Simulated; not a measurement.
Input (B3LYP-D3(BJ)/def2-TZVP):

Input:
```yaml
crystal:
  periodic: [false, false, false]
  atoms:
    - {symbol: C, position_ang: [-2.46658399, -0.64863244, -0.12771859]}
    - {symbol: C, position_ang: [-1.28280863, 0.05669668, 0.52540434]}
    - {symbol: C, position_ang: [-0.01355330, -0.11814688, -0.29358597]}
    - {symbol: C, position_ang: [1.26674548, 0.42189604, 0.45419833]}
    - {symbol: C, position_ang: [2.50240015, 0.37477854, -0.45790465]}
    - {symbol: O, position_ang: [1.41867841, -0.08547316, 1.64958918]}
    - {symbol: H, position_ang: [-2.27607598, -1.71576975, -0.21565907]}
    - {symbol: H, position_ang: [-3.36450183, -0.50888035, 0.46878198]}
    - {symbol: H, position_ang: [-2.64911983, -0.24909703, -1.12336426]}
    - {symbol: H, position_ang: [-1.11255311, -0.35276969, 1.52227658]}
    - {symbol: H, position_ang: [-1.50824698, 1.12043480, 0.63326206]}
    - {symbol: H, position_ang: [-0.09245271, 0.39202177, -1.25382285]}
    - {symbol: H, position_ang: [0.17104324, -1.17977598, -0.46784940]}
    - {symbol: H, position_ang: [0.99555373, 1.50204850, 0.59109500]}
    - {symbol: H, position_ang: [3.35656798, 0.80703081, 0.05776492]}
    - {symbol: H, position_ang: [2.32666921, 0.91752788, -1.38272416]}
    - {symbol: H, position_ang: [2.74005104, -0.66097843, -0.68989898]}
basis:
  gaussian:
    orbitals: def2-TZVP
hamiltonian:
  xc: b3lyp
  dispersion: d3bj
magnetization: {spin_polarized: true, initial_magnetization: 1}
relax: {f_tol: 0.002, max_steps: 150}
```

End of the output:

```
Atom 3 at     1.250011     0.426241     0.414669 Å, force    -0.000183    -0.000114    -0.000137 eV/Å
Atom 4 at     2.503662     0.407203    -0.465967 Å, force     0.000117    -0.000037    -0.000293 eV/Å
Atom 5 at     1.472462    -0.099071     1.657034 Å, force    -0.000132    -0.000022     0.000306 eV/Å
Atom 6 at    -2.337649    -1.709337    -0.212785 Å, force     0.000023     0.000008    -0.000002 eV/Å
Atom 7 at    -3.396431    -0.464279     0.449705 Å, force    -0.000042    -0.000003    -0.000043 eV/Å
Atom 8 at    -2.661828    -0.244460    -1.139065 Å, force     0.000002    -0.000034    -0.000009 eV/Å
Atom 9 at    -1.139625    -0.344574     1.530360 Å, force     0.000120     0.000092    -0.000028 eV/Å
Atom 10 at    -1.473884     1.115674     0.623977 Å, force     0.000087    -0.000074     0.000049 eV/Å
Atom 11 at    -0.087825     0.287985    -1.264737 Å, force     0.000021     0.000196     0.000051 eV/Å
Atom 12 at     0.183734    -1.229806    -0.427190 Å, force     0.000048    -0.000097    -0.000177 eV/Å
Atom 13 at     1.022389     1.489467     0.657092 Å, force     0.000012     0.000188    -0.000070 eV/Å
Atom 14 at     3.346797     0.845353     0.066954 Å, force     0.000013    -0.000004     0.000034 eV/Å
Atom 15 at     2.338527     0.963327    -1.390001 Å, force    -0.000077     0.000044     0.000036 eV/Å
Atom 16 at     2.756707    -0.622062    -0.726964 Å, force    -0.000208    -0.000105     0.000070 eV/Å
Dipole moment:    -0.089905     0.171381    -0.366036 e Å
```
